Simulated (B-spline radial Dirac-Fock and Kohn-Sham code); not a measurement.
## Radiative decay of the 1s hole in Th

System: the Th atom, [Rn] 5f2 6d2 (an excited configuration).

The computed values come from a B-spline atomic structure program: a relativistic independent-particle model: LDA orbitals of the hole state, radiative multipoles to third order, Auger rates from the Coulomb interaction with a continuum orbital, Dirac-Fock energies.

```
        line  multipole  energy (eV)  width (meV)  share (%)
        K-L1         M1      89165.5         80.9     0.0973
  Kα2 (K-L2)         E1      89950.3        24700       29.8
  Kα1 (K-L3)         E1      93343.0        40100       48.2
        K-M1         M1     104452.4         25.9     0.0311
  Kβ3 (K-M2)         E1     104806.1         4530       5.44
  Kβ1 (K-M3)         E1     105590.2         8910       10.7
Kβ5'' (K-M4)         E2     106150.7          153      0.184
 Kβ5' (K-M5)         E2     106309.4          177      0.213
Kβ2'' (K-N2)         E1     108466.3         1120       1.35
 Kβ2' (K-N3)         E1     108670.0         2270       2.74
        K-N4         E2     108924.8         44.2     0.0532
        K-N5         E2     108962.4         51.3     0.0617
        K-O2         E1     109407.5          262      0.315
        K-O3         E1     109453.5          528      0.635
        K-P2         E1     109613.6         44.0     0.0530
        K-P3         E1     109620.8         81.8     0.0984
```

The listed lines hold 100.0 % of the radiative rate. The radiative width is 83.1 eV in the length form and 85.1 eV in the velocity form; the two differ because the transition energies are not eigenvalue differences of the potential that gave the orbitals. Kα2/Kα1 is 0.617 and Kβ/Kα is 0.281.
